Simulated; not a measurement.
Zn II, configuration [Ar] 3d10 4s1 (the NIST ground configuration). All-electron calculation, Dirac Kohn-Sham, PBE, spin-unpolarised, spherical densities, finite nucleus; Fermi nuclear charge, rms radius 3.9283 fm. Program: a radial shooting solver on a logarithmic mesh with Libxc functionals.

X-ray form factor f0, the Fourier transform of the density (f0(0) = 29):

| sin(theta)/lambda (1/angstrom) | f0 (electrons) |
|---|---|
| 0.05 | 28.596 |
| 0.1 | 27.500 |
| 0.15 | 25.965 |
| 0.2 | 24.228 |
| 0.25 | 22.438 |
| 0.3 | 20.673 |
| 0.4 | 17.381 |
| 0.5 | 14.550 |
| 0.6 | 12.252 |
| 0.8 | 9.142 |
| 1 | 7.440 |
| 1.25 | 6.273 |
| 1.5 | 5.469 |
| 2 | 4.059 |

The run behind this needed 0.18 s on one thread (processor not recorded).
